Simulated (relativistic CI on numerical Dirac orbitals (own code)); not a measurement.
## Electric-dipole lines of Ts XVI

These numbers are calculated, not measured: Dirac-Coulomb-Breit CI, orbitals from a KLI potential per configuration, model QED (radiative potential, 1s self-energy scaled to tabulated hydrogen-like ionisation energies up to Z = 110 and extrapolated), unscaled Slater integrals (own radial code, finite nucleus).

Configurations in the expansion (outside the closed core [Xe] 4f14 5d10 5f14 6s2): 6p⁶6d², 6p⁶6d7s, 6p⁶6d6f, 6p⁶7s², 6p⁵6d³, 6p⁶5g², 6p⁶6f², 6p⁶6d7p, 6p⁶7s7p, 6p⁶6d5g, 6p⁶5g7s, 6p⁶6f7s, 6p⁶6d6g, 6p⁵6d²6f, 6p⁶7p². Double excitations out of closed p, d and f shells are left out; levels of such configurations are missing from the list, as are those of other unlisted configurations, and high levels can miss mixing partners. These lack a partner that the ground configuration has and come out too high: 6p⁵6d²6f.

| λ vac (Å) | Lower | Upper | A (s⁻¹) | E lower (eV) | E upper (eV) |
| --- | --- | --- | --- | --- | --- |
| 84.292 | 6p⁶6d² ³F2 [1] | 6p⁵6d³ ³F°2 [183] | 1.07e+12 | 0.000 | 147.089 |
| 134.41 | 6p⁶6d² ³F2 [1] | 6p⁶6d6f ³G°3 [103] | 1.07e+12 | 0.000 | 92.241 |
| 136.04 | 6p⁶6d² ³F2 [1] | 6p⁵6d³ ¹F°3 [98] | 1.50e+11 | 0.000 | 91.140 |
| 136.05 | 6p⁶6d² ³F3 [3] | 6p⁵6d³ ³F°3 [130] | 5.24e+11 | 8.064 | 99.193 |
| 136.55 | 6p⁶6d² ³F3 [3] | 6p⁶6d6f ³G°4 [129] | 5.56e+11 | 8.064 | 98.863 |
| 136.81 | 6p⁶6d² ³P2 [4] | 6p⁵6d³ ³P°1 [134] | 2.29e+11 | 9.652 | 100.274 |
| 136.86 | 6p⁶6d² ³P0 [2] | 6p⁶6d6f ³D°1 [113] | 5.62e+11 | 3.410 | 94.004 |
| 137.58 | 6p⁶6d² ³P2 [4] | 6p⁵6d³ ³D°2 [132] | 6.82e+11 | 9.652 | 99.767 |
| 137.73 | 6p⁶6d² ³P1 [6] | 6p⁵6d³ ³P°1 [134] | 6.48e+11 | 10.252 | 100.274 |
| 137.74 | 6p⁶6d² ³P1 [6] | 6p⁵6d³ ³P°0 [133] | 9.31e+11 | 10.252 | 100.267 |
| 138.47 | 6p⁶6d² ³P2 [4] | 6p⁵6d³ ³F°3 [130] | 5.21e+11 | 9.652 | 99.193 |
| 138.51 | 6p⁶6d² ³P1 [6] | 6p⁵6d³ ³D°2 [132] | 2.82e+11 | 10.252 | 99.767 |
| 138.69 | 6p⁶6d² ¹G4 [5] | 6p⁶6d6f ¹H°5 [131] | 2.65e+11 | 10.180 | 99.575 |
| 139.81 | 6p⁶6d² ¹G4 [5] | 6p⁶6d6f ³G°4 [129] | 4.43e+11 | 10.180 | 98.863 |
| 140.59 | 6p⁶6d² ³F3 [3] | 6p⁵6d³ ¹F°3 [125] | 8.94e+10 | 8.064 | 96.250 |
| 140.74 | 6p⁶6d² ¹G4 [5] | 6p⁶6d6f ³G°5 [127] | 6.82e+11 | 10.180 | 98.273 |
| 141.19 | 6p⁶6d² ³F2 [1] | 6p⁵6d³ ³F°2 [86] | 7.39e+11 | 0.000 | 87.814 |
| 144.05 | 6p⁶6d² ¹G4 [5] | 6p⁵6d³ ¹F°3 [125] | 5.49e+11 | 10.180 | 96.250 |
| 144.19 | 6p⁶6d² ³F4 [7] | 6p⁵6d³ ³D°3 [138] | 3.92e+11 | 17.458 | 103.445 |
| 144.20 | 6p⁶6d² ³F3 [3] | 6p⁵6d³ ³D°2 [115] | 1.61e+11 | 8.064 | 94.046 |
| 145.49 | 6p⁶6d² ³P2 [8] | 6p⁵6d³ ³D°1 [139] | 4.88e+11 | 18.586 | 103.808 |
| 145.58 | 6p⁶6d² ³F4 [7] | 6p⁵6d³ ³F°4 [137] | 6.61e+11 | 17.458 | 102.622 |
| 145.99 | 6p⁵6d³ ⁵D°1 [17] | 6p⁵6d²6f ³F2 [199] | 3.64e+11 | 64.521 | 149.447 |
| 146.11 | 6p⁶6d² ³P2 [8] | 6p⁵6d³ ³D°3 [138] | 2.66e+11 | 18.586 | 103.445 |
| 147.18 | 6p⁵6d³ ³D°2 [16] | 6p⁵6d²6f ³F3 [193] | 2.35e+11 | 63.799 | 148.037 |
| 147.23 | 6p⁶6d² ¹S0 [9] | 6p⁵6d³ ¹P°1 [140] | 5.31e+11 | 22.568 | 106.779 |
| 147.55 | 6p⁶6d² ³F4 [7] | 6p⁵6d³ ³D°3 [135] | 1.77e+11 | 17.458 | 101.487 |
| 148.07 | 6p⁶6d² ³F3 [3] | 6p⁵6d³ ³F°4 [101] | 2.59e+11 | 8.064 | 91.797 |
| 148.21 | 6p⁶6d² ³P2 [4] | 6p⁶6d6f ¹P°1 [108] | 2.74e+11 | 9.652 | 93.308 |
| 148.57 | 6p⁶6d² ³F3 [3] | 6p⁵6d³ ³D°2 [99] | 2.57e+11 | 8.064 | 91.517 |
| 149.23 | 6p⁶6d² ³P2 [8] | 6p⁵6d³ ³P°2 [136] | 5.67e+11 | 18.586 | 101.667 |
| 149.24 | 6p⁶6d² ³F3 [3] | 6p⁵6d³ ¹F°3 [98] | 1.28e+11 | 8.064 | 91.140 |
| 149.29 | 6p⁶6d² ³F2 [1] | 6p⁵6d³ ³D°1 [58] | 3.54e+11 | 0.000 | 83.047 |
| 149.56 | 6p⁶6d² ³P2 [8] | 6p⁵6d³ ³D°3 [135] | 3.18e+11 | 18.586 | 101.487 |
| 150.02 | 6p⁶6d7s ³D1 [10] | 6p⁶6f7s ³F°2 [143] | 3.01e+11 | 38.409 | 121.052 |
| 150.47 | 6p⁶6d7s ³D2 [11] | 6p⁶6f7s ³F°3 [145] | 2.98e+11 | 39.107 | 121.503 |
| 150.98 | 6p⁶6d² ³F4 [7] | 6p⁶6d6f ¹H°5 [131] | 4.49e+11 | 17.458 | 99.575 |
| 151.91 | 6p⁶6d² ¹G4 [5] | 6p⁵6d³ ³F°4 [101] | 1.99e+11 | 10.180 | 91.797 |
| 152.15 | 6p⁶6d² ³P2 [4] | 6p⁵6d³ ¹F°3 [98] | 1.29e+11 | 9.652 | 91.140 |
| 152.57 | 6p⁶6d² ³P1 [6] | 6p⁵6d³ ³D°2 [99] | 1.68e+11 | 10.252 | 91.517 |
| 153.42 | 6p⁶6d² ³F4 [7] | 6p⁶6d6f ³G°5 [127] | 1.44e+11 | 17.458 | 98.273 |
| 162.85 | 6p⁶6d7s ¹D2 [13] | 6p⁶6f7s ¹F°3 [150] | 3.02e+11 | 48.538 | 124.673 |
| 164.20 | 6p⁶6d7s ³D3 [12] | 6p⁶6f7s ³F°4 [149] | 3.11e+11 | 47.068 | 122.577 |
| 265.15 | 6p⁶6d7s ³D3 [12] | 6p⁶6d7p ³F°4 [112] | 5.78e+10 | 47.068 | 93.829 |
| 267.46 | 6p⁶6d7s ³D2 [11] | 6p⁶6d7p ³F°3 [76] | 5.26e+10 | 39.107 | 85.463 |

Terms are leading LS components. Brackets give the number of a level in order of energy, since labels repeat. The list gives strong lines, with weight on those to low levels, without lines whose two gauges differ by over a factor of 2.5, among the lowest 200 of 715 levels, so that lines to higher ones, which can be the strongest, are missing. Levels whose partners in the same complex of configurations lie outside the list can be far off, and so can their lines. Rates are taken at the computed energies, electric ones in the length gauge.

At this charge energies of transitions that change n are usually good to better than 1 %, and those within a shell (Δn = 0) to a few per cent. Terms inside the open d or f shell come out 10 to 20 % too wide with unscaled integrals. Levels and lines within the n = 5 or 6 shells can be off by up to 10 % or somewhat more, and those that change n by about 2 %, since core polarisation is missing.

LS names give the leading component of a level, which can be under half, so a name can repeat, a term be missing and a line seem to break the LS rules.

The run behind this took 3 s of wall time on one thread of Intel Xeon Platinum 8375C (Ice Lake). The host was shared with other jobs.
